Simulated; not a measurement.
Consider the formal exchange of groups at a B–C bond: `C=C(F)BO` + SiH₄ → `OB[SiH3]` + `C=CF`.

Isolated molecules relaxed with PBE0-D4/def2-TZVP; ΔE leaves out vibrations. CCSD(T)/CBS adds triple-zeta CCSD(T) − MP2 to the extrapolated MP2 energy (def2 sets, frozen cores). This one scheme is used for every species. DFT in def2-TZVPP. Each species was taken in one conformer, which may not be the lowest.

Q: Is it downhill or uphill in electronic energy at CCSD(T)/CBS, and by how much? (Best estimate.)

A: the program gave: Uphill: ΔE = +56.0 kJ/mol.

Q: What do these levels give: LDA (SPW92), revPBE-D4, ωB97X-V, ωB97M-V, CCSD/def2-TZVPP, CCSD(T)/def2-TZVPP? (An estimate is asked.)

A: The calculation gave: LDA (SPW92) 56.3, revPBE-D4 51.6, ωB97X-V 54.9, ωB97M-V 59.2, CCSD/def2-TZVPP 55.5, CCSD(T)/def2-TZVPP 56.1 kJ/mol.

Largest T1 diagnostic among the species: 0.014.

Leaving LDA and LC-ωPBE aside and taking each functional with its dispersion term where it has one, the values, not all of them listed here, spread over 9.7 kJ/mol, from PBE-D4 to BHLYP-D4. LDA lies +7.2 kJ/mol from PBE without D4. From BLYP to BHLYP (50 % exact exchange), in def2-TZVPP and without D4, ΔE moves by +4.8 kJ/mol.

Wall-clock times of runs on species here (5 to 9 atoms): revPBE-D4/def2-TZVPP single point (4 runs), 0.9 to 2.2 s each; PBE0-D4/def2-TZVP vibrational analysis (4 runs), 9 s to 2.2 min each. They ran on 2 threads of Arm Neoverse V1 or Arm Neoverse V2 (where recorded). Some hosts were shared, and the program was a development build.
